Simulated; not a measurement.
Program: an electronic-structure code. Geometries: PBE0-D4/def2-TZVP. ΔE: electronic, gas phase. CBS: MP2 limit from def2 TZ/QZ plus the TZ coupled-cluster correction, frozen cores. This one scheme is used for every species. DFT in def2-TZVPP. B3LYP here is the variant with VWN-RPA as its local correlation; programs differ in this. One conformer a species, not always the lowest.

Reaction (ligand exchange at a B–Cl bond): `CSB(F)Cl` + NH₃ → `CSB(N)F` + HCl

```
       level  ΔE (kcal/mol)
      PBE-D4           -3.8
    B3LYP-D4           -5.5
      B2PLYP           -5.2
HF/CBS(def2)           -7.4
```

(1) What does CCSD(T)/CBS give? (An estimate is asked.)

Largest T1 diagnostic among the species: 0.012.

Answers

(1) The program gave: -5.1 kcal/mol. The listed levels differ from it by 1.3, -0.4, -0.1, -2.3 kcal/mol.

From PBE to PBE0 (25 % exact exchange), in def2-TZVPP and without D4, ΔE moves by −1.1 kcal/mol. In def2-TZVPP, CCSD(T) changes the Hartree–Fock value by +2.1 kcal/mol (the triples alone add +0.7 kcal/mol) and MP2 changes it by +3.0 kcal/mol.

CCSD(T)/CBS has its own doubt, a few kJ/mol and more with outer-core shells, so smaller differences from it don't rank the levels.

Wall-clock times of runs on species here (2 to 10 atoms): PBE0-D4/def2-TZVPP single point (4 runs), 0.2 to 5.5 s each; CCSD(T)/def2-TZVPP single point (4 runs), 0.25 s to 2.2 min each. They ran on 2 to 4 threads of AMD EPYC 7R13 or Arm Neoverse V1 (where recorded). Some hosts were shared, so the times are rough. The program was a development build.
